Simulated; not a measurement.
Values are calculated unless marked as measured or tabulated.
All-electron atom: Pa in [Rn] 5f3 7s2 (not the ground configuration). Code: a radial shooting solver on a logarithmic mesh with Libxc functionals. Model: Dirac Kohn-Sham, PBE, spin-unpolarised, spherical densities, finite nucleus; open shells fill j = l - 1/2 first; Fermi nuclear charge, rms radius 5.6995 fm.

Unscreened Slater integrals over Kohn-Sham orbitals (hartree). Large and small components are both included.

F0(5f5/2,5f5/2): 0.52217
F2(5f5/2,5f5/2): 0.24178
F4(5f5/2,5f5/2): 0.15298
F0(5f5/2,7s1/2): 0.25866
G3(5f5/2,7s1/2): 0.026255
F0(5f5/2,6p3/2): 0.47537
F2(5f5/2,6p3/2): 0.21716
G2(5f5/2,6p3/2): 0.16358
G4(5f5/2,6p3/2): 0.11598
F0(5f5/2,6p1/2): 0.51632
G2(5f5/2,6p1/2): 0.19840
F0(7s1/2,7s1/2): 0.20952
F0(7s1/2,6p3/2): 0.25826
G1(7s1/2,6p3/2): 0.028240
F0(7s1/2,6p1/2): 0.26200
G1(7s1/2,6p1/2): 0.016399
F0(6p3/2,6p3/2): 0.45662
F2(6p3/2,6p3/2): 0.24858
F0(6p3/2,6p1/2): 0.48541
G2(6p3/2,6p1/2): 0.25035
F0(6p1/2,6p1/2): 0.52280

Time and hardware: the calculation behind this took 0.3 s of wall time on one thread (processor not recorded).
